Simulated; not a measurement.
Results of a calculation; reference values are marked as such.
Correlation energies from several functionals, in hartree. Species: Se+ [Ar] 3d10 4s2 4p3; Rb [Kr] 5s1; Ce51+ [He] 2s2 2p3; Ge17+ [Ne] 3s2 3p3; Og [Rn] 5f14 6d10 7s2 7p6. Level of theory: non-relativistic Kohn-Sham, exchange-only LDA, spin-polarised, spherical densities, point nucleus (a radial shooting solver on a logarithmic mesh with Libxc functionals). Every spin shell is full or empty, so the densities are truly spherical. Functionals are evaluated on that one density, not self-consistently.

[
 {"functional": "PW92", "Se+": "-2.9831", "Rb": "-3.3423", "Ce51+": "-0.87053", "Ge17+": "-1.5376", "Og": "-12.883"},
 {"functional": "VWN5", "Se+": "-2.9975", "Rb": "-3.3574", "Ce51+": "-0.87289", "Ge17+": "-1.5445", "Og": "-12.931"},
 {"functional": "PZ", "Se+": "-2.9773", "Rb": "-3.3404", "Ce51+": "-0.85555", "Ge17+": "-1.5304", "Og": "-12.904"},
 {"functional": "Wigner", "Se+": "-1.6811", "Rb": "-1.9266", "Ce51+": "-0.30075", "Ge17+": "-0.74318", "Og": "-6.4039"},
 {"functional": "Chachiyo", "Se+": "-2.9377", "Rb": "-3.2947", "Ce51+": "-0.84721", "Ge17+": "-1.5129", "Og": "-12.758"},
 {"functional": "PBEsol", "Se+": "-1.8140", "Rb": "-2.0525", "Ce51+": "-0.28461", "Ge17+": "-0.74519", "Og": "-8.7195"},
 {"functional": "LYP", "Se+": "-1.5816", "Rb": "-1.7818", "Ce51+": "-0.29140", "Ge17+": "-0.71320", "Og": "-6.5797"},
 {"functional": "P86", "Se+": "-1.8013", "Rb": "-2.0465", "Ce51+": "-0.54186", "Ge17+": "-0.79726", "Og": "-8.7804"},
 {"functional": "AM05", "Se+": "-2.7557", "Rb": "-3.0896", "Ce51+": "-0.78111", "Ge17+": "-1.3991", "Og": "-12.232"},
 {"functional": "OP (B88)", "Se+": "-1.5207", "Rb": "-1.7189", "Ce51+": "-0.29713", "Ge17+": "-0.68335", "Og": "-6.4961"},
 {"functional": "TPSS", "Se+": "-1.5863", "Rb": "-1.7976", "Ce51+": "-0.23480", "Ge17+": "-0.63329", "Og": "-7.8480"},
 {"functional": "revTPSS", "Se+": "-1.6106", "Rb": "-1.8249", "Ce51+": "-0.23881", "Ge17+": "-0.64320", "Og": "-7.9026"},
 {"functional": "B95", "Se+": "-1.9012", "Rb": "-2.1606", "Ce51+": "-0.41013", "Ge17+": "-0.87021", "Og": "-9.8514"},
 {"functional": "Tao-Mo", "Se+": "-1.5116", "Rb": "-1.7162", "Ce51+": "-0.20288", "Ge17+": "-0.58271", "Og": "-7.7174"}
]

Cost: 5 timed runs behind this needed 0.33 to 0.67 s of wall time each (median 0.39 s), on one thread (processor not recorded).
